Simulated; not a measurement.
Problem. Coherent X-ray form factor from a spherical all-electron density. All-electron calculation, non-relativistic Kohn-Sham, revTPSS, spin-polarised, spherical densities, point nucleus; meta-GGA in the generalised Kohn-Sham scheme. Program: a radial shooting solver on a logarithmic mesh with Libxc functionals.

sin(theta)/lambda (1/angstrom),f0 (electrons)
0.05,94.988
0.1,92.156
0.15,88.027
0.2,83.227
0.25,78.293
0.3,73.572
0.4,65.287
0.5,58.476
0.6,52.761
0.8,43.764
1,37.250
1.25,31.141
1.5,26.083
2,18.406

The species is in the configuration that NIST lists as its ground one. Which atom or ion scatters so?

Solution. The californium ion Cf2+, [Rn] 5f10. Extrapolating in s^2 from the first two rows gives f0(0) = 95.9, near the electron count 96; among species with that count, the fall with angle is slower the higher Z, and the table is that of Z = 98; from so few rows the species is fixed only to a neighbour or two.

Cost: the run behind this took 0.27 s of wall time on one thread (processor not recorded).
